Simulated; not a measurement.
Reactions of F2H2InN (`[NH2][In]([F])[F]`).

Calculated with an electronic-structure code (gas phase, PBE0-D4/def2-TZVP geometries, no zero-point term in ΔE). CCSD(T)/CBS adds triple-zeta CCSD(T) − MP2 to the extrapolated MP2 energy (def2 sets, frozen cores). This one scheme is used for every species, atoms too. Open shells (•) are unrestricted, without spin–orbit coupling. Spin–orbit coupling would lower the free atoms: a little for F; strongly for In. def2 core potentials past Kr. For Br, In, Se outer-core shells are correlated without core-valence functions, so the limit isn't a true one: a few kJ/mol of doubt a bond, and 10 to 20 or more in all where bonds break to atoms. Scalar relativity is left out up to krypton. Each species was taken in one conformer, which may not be the lowest.

(1) Order these by ΔE at CCSD(T)/CBS, lowest first. (Estimate.)
A. `[NH2][In]([F])[F]` + CH₃OH → `C[O][In]([NH2])[F]` + H–F
B. `[NH2][In]([F])[F]` + CH₃NH₂ → `C[NH][In]([F])[F]` + NH₃
C. `[NH2][In]([F])[F]` + H₂Se → `[F][In]([F])[SeH]` + NH₃
D. `[NH2][In]([F])[F]` + HBr → `[NH2][In]([F])[Br]` + H–F
E. `[NH2][In]([F])[F]` → 2 F• + 2 H• + In• + N•
F. `[NH2][In]([F])[F]` + `N=C=O` → `O=C=[N][In]([F])[F]` + NH₃
G. `[NH2][In]([F])[F]` + tert-butylamine → `CC(C)(C)[NH][In]([F])[F]` + NH₃

Largest T1 diagnostic: 0.018, for `N=C=O`.

Results:

(1) C (-1.07 eV), D (-0.88 eV), F (-0.38 eV), G (-0.12 eV), B (+0.01 eV), A (+0.27 eV), E (+19.47 eV).

Wall-clock times of runs on species here: PBE0-D4/def2-TZVP vibrational analysis (14 runs), 1.2 s to 5.1 min each. They ran on 2 to 4 threads of various AMD EPYC and Arm Neoverse processors (where recorded), plus one NVIDIA H100 GPU for one of the runs. Some shared hosts and GPUs; development build.
